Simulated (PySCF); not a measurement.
Job file and geometry (Å, from GFN2-xTB) of an NMR shielding run on `CO[CH2][GeH2][CH2]C(=O)O`, C4H10GeO3, GIAO PBE0/pcSseg-1 NMR shielding, non-relativistic, gas phase in PySCF; density fitting, a coarse starting grid and PySCF grid level 2 are the driver's defaults:

```
$ OMP_NUM_THREADS=1 python probes_run.py task.json out

{"job": {"kind": "nmr", "xc": "PBE0", "basis": "pcSseg-1"}, "charge": 0, "multiplicity": 1}
C     -3.062942    -0.627371    -0.492449
O     -1.748736    -0.486536    -0.019979
C     -1.395107     0.845245     0.274861
Ge     0.455451     0.652447     0.973887
C      1.446253    -0.493627    -0.308468
C      2.824301    -0.592413     0.224384
O      3.284640    -1.507524     0.852775
O      3.526052     0.532578    -0.016938
H     -3.213794    -1.685727    -0.696779
H     -3.214637    -0.049828    -1.412827
H     -3.790080    -0.291664     0.256977
H     -2.080479     1.279812     1.013123
H     -1.444175     1.472620    -0.625673
H      1.139994     1.986704     1.118905
H      0.426009    -0.005538     2.321732
H      0.981599    -1.474261    -0.365160
H      1.448979    -0.013964    -1.284648
H      4.407912     0.465363     0.380341
```

**Question.** Write the output of this run.

**Answer.** 
```
coarse grid: 68400 points
cycle   1  E = -2459.9291864735  dE =  4.313e-01  |g| = 1.330e+00  |ddm| = 3.782e+00
cycle   2  E = -2459.5409501605  dE =  3.882e-01  |g| = 1.946e+00  |ddm| = 2.099e+00
cycle   3  E = -2460.1366400822  dE = -5.957e-01  |g| = 4.095e-01  |ddm| = 1.544e+00
cycle   4  E = -2460.1644352413  dE = -2.780e-02  |g| = 1.166e-01  |ddm| = 3.034e-01
cycle   5  E = -2460.1664771440  dE = -2.042e-03  |g| = 3.328e-02  |ddm| = 7.664e-02
cycle   6  E = -2460.1666499623  dE = -1.728e-04  |g| = 7.708e-03  |ddm| = 2.402e-02
cycle   7  E = -2460.1666592018  dE = -9.239e-06  |g| = 1.485e-03  |ddm| = 6.107e-03
final grid: 145216 points
cycle   8  E = -2460.1666608824  dE =  3.366e-07  |g| = 2.158e-03  |ddm| = 3.438e-03
cycle   9  E = -2460.1666592997  dE =  1.583e-06  |g| = 3.717e-03  |ddm| = 3.816e-03
cycle  10  E = -2460.1666616983  dE = -2.399e-06  |g| = 4.401e-04  |ddm| = 2.432e-03
cycle  11  E = -2460.1666617348  dE = -3.649e-08  |g| = 8.085e-05  |ddm| = 3.160e-04
cycle  12  E = -2460.1666617359  dE = -1.097e-09  |g| = 1.321e-05  |ddm| = 6.076e-05
cycle  13  E = -2460.1666617360  dE = -3.047e-11  |g| = 3.797e-06  |ddm| = 1.048e-05
converged SCF energy = -2460.1666617360

GIAO shielding tensors (ppm)
atom      isotropic    diamagn.    paramagn.     s11        s22        s33       span
  0 C      121.864     242.543    -120.679     90.018     91.065    184.509     94.491
  1 O      329.123     402.499     -73.376    313.395    327.096    346.877     33.483
  2 C      120.492     251.454    -130.963     82.712     99.642    179.121     96.409
  3 Ge    1448.701    2755.526   -1306.826   1364.531   1417.386   1564.185    199.655
  4 C      166.991     249.835     -82.844    151.773    152.390    196.808     45.035
  5 C        9.933     251.035    -241.102    -97.569     49.515     77.854    175.423
  6 O     -102.547     398.688    -501.234   -344.450   -214.429    251.239    595.689
  7 O      124.196     390.179    -265.983    -21.016    135.383    258.219    279.235
  8 H       27.773      28.848      -1.075     23.499     25.106     34.714     11.215
  9 H       28.504      28.835      -0.330     24.537     26.228     34.747     10.210
 10 H       28.419      27.940       0.479     24.489     25.981     34.788     10.298
 11 H       28.268      31.369      -3.101     24.433     27.682     32.688      8.255
 12 H       28.175      32.435      -4.260     23.996     27.787     32.742      8.746
 13 H       27.343      29.746      -2.403     20.439     23.070     38.521     18.082
 14 H       27.499      30.361      -2.861     21.042     22.964     38.492     17.449
 15 H       29.472      32.237      -2.765     24.174     29.267     34.976     10.802
 16 H       29.516      31.347      -1.832     25.403     28.627     34.517      9.113
 17 H       26.033      27.860      -1.827     19.795     23.460     34.844     15.050
```

Relativistic effects, spin–orbit coupling among them, are left out; they matter for Ge and for the light atoms bonded to it.

Size and cost of the density-fitted run: 210 basis functions, 69 s wall time on 1 thread of an Arm Neoverse N1, shared host; peak memory 0.87 GiB.
